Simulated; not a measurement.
Input (RI-MP2/aug-cc-pVTZ): A basis named .json is the Basis Set Exchange file of that set.

Input:
```yaml
crystal:
  periodic: [false, false, false]
  atoms:
    - {symbol: C, position_ang: [-1.81218320, -0.07437759, 0.06289324]}
    - {symbol: C, position_ang: [-0.69933297, -1.06281464, 0.05701123]}
    - {symbol: C, position_ang: [0.60559246, -0.77883360, 0.00442750]}
    - {symbol: C, position_ang: [1.11177589, 0.55096639, -0.05458415]}
    - {symbol: N, position_ang: [1.53455686, 1.62270152, -0.10263921]}
    - {symbol: H, position_ang: [-1.44971488, 0.95155968, 0.01830297]}
    - {symbol: H, position_ang: [-2.47816369, -0.24824584, -0.78690246]}
    - {symbol: H, position_ang: [-2.41965627, -0.19279634, 0.96448427]}
    - {symbol: H, position_ang: [-0.97615882, -2.11104047, 0.09944615]}
    - {symbol: H, position_ang: [1.34668257, -1.56803100, 0.00465665]}
basis:
  gaussian:
    orbitals: aug-cc-pVTZ
    fitting: {mean_field: def2-universal-jkfit, correlation: aug-cc-pVTZ-RIFIT.json}
magnetization: {spin_polarized: true, initial_magnetization: 2}
correlation: {method: mp2, electrons: outside_noble_gas}
```

End of the output:

```
WARN dft: RAYON_NUM_THREADS=4 ignored (pool sized by the plan → 4); use --threads N
Functional definition: HF
integrals: 0.53 GiB planned
467 factors; integrals over basis functions are off by at most 9.3e-1 eV
mean field: 1.20 GiB planned
mean field evaluation 1: about -5676.1799 eV, gradient 2.7e1 eV
mean field evaluation 2: about -5679.8029 eV, gradient 1.3e1 eV
mean field evaluation 4: about -5680.8999 eV, gradient 2.5e0 eV
mean field evaluation 8: about -5681.0433 eV, gradient 2.7e-1 eV
mean field evaluation 16: about -5678.3439 eV, gradient 2.4e0 eV
mean field -5681.05103594 eV, -208.7747748162 hartree, gradient 1.5e-6 eV, S^2 2.152346; 1 other end points of the search recorded, 0 dependent functions left out
5 core orbitals not correlated
760 factors; their error is unknown
reference -5681.05103594 eV, -208.7747748162 hartree; 14, 12 occupied and 326, 328 virtual orbitals, 760 factors
second order -21.25311817 eV of doubles, -0.00000000 eV of singles
Total energy: -5702.30415411 eV, -209.5558125029 hartree
```

The determinant is spin-contaminated: <S^2> is 2.15 against 2.00 for a pure state.
